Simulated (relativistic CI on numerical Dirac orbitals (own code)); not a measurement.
**Energy levels of Es IV**

Calculated at this level of theory: Dirac-Coulomb-Breit CI, orbitals from a KLI potential per configuration, model QED (radiative potential, 1s self-energy scaled to tabulated hydrogen-like ionisation energies), valence Slater integrals scaled by 0.8 (own radial code, finite nucleus).

Configurations in the expansion (outside the closed core [Rn]): 5f10.

The lowest level is 5f10 5I_8, with 75 % of that term; Hund's rules for 5f10 give 5I with J = 8, in agreement.

```csv
No.,Configuration,Term,J,E (cm⁻¹),%,Next component (%),Landé g
1,5f10,5I,8,0.0,75,22 3K,1.214
2,5f10,5I,7,10735.1,88,11 3K,1.159
3,5f10,3G,5,10906.8,42,28 5F,1.198
4,5f10,3D,2,13159.3,28,25 3P,1.266
5,5f10,5I,6,13411.5,48,35 3H,1.123
6,5f10,5F,4,17811.0,31,29 3F,1.123
7,5f10,5I,4,18941.4,23,22 5F,1.002
8,5f10,5I,5,19139.0,47,27 5F,1.070
9,5f10,3K,8,19234.6,37,21 5I,1.095
10,5f10,5G,6,21619.9,62,28 5I,1.239
11,5f10,5S,2,22044.6,49,13 5F,1.556
12,5f10,3G,4,22708.8,29,23 5G,1.133
13,5f10,5F,3,23264.2,64,19 3D,1.236
14,5f10,3D,1,23955.9,46,41 5F,0.423
15,5f10,5G,5,25119.1,37,33 5F,1.256
16,5f10,3L,9,25663.5,83,17 3M,1.094
17,5f10,3K,7,26790.0,52,23 3I,1.030
18,5f10,3F,2,27062.3,44,20 1D,0.831
19,5f10,5I,4,28111.8,26,25 3F,1.091
20,5f10,5G,3,29250.0,39,35 3F,1.042
21,5f10,3H,6,29668.5,54,16 5I,1.135
22,5f10,3M,10,30430.7,92,8 1N,1.091
23,5f10,5G,5,31621.9,38,24 5I,1.092
24,5f10,3K,6,31902.6,43,23 1I,0.977
25,5f10,3F,3,33757.0,31,30 5D,1.263
26,5f10,5F,2,34117.3,56,13 3P,1.161
27,5f10,3P,0,35240.5,78,18 5D,
28,5f10,1L,8,35261.0,45,33 3L,1.008
29,5f10,3I,5,35325.2,34,26 3G,1.022
30,5f10,1G,4,36179.4,40,20 5D,1.079
```

Energies count from the lowest computed level.

The mean weight of the leading LS term, summed over parents, in these 30 levels is 49 %, and that of the leading jj configuration (from the same eigenvectors) 70 %, so jj coupling describes them better and the LS labels are nominal.

One configuration and one scale for all Slater integrals: terms of lower spin can come out thousands of cm⁻¹ low, and their order can be wrong.

LS names give the leading component of a level, which can be under half, so a name can repeat, a term be missing and a line seem to break the LS rules.

The run behind this took 0.2 s on one thread (processor not recorded).
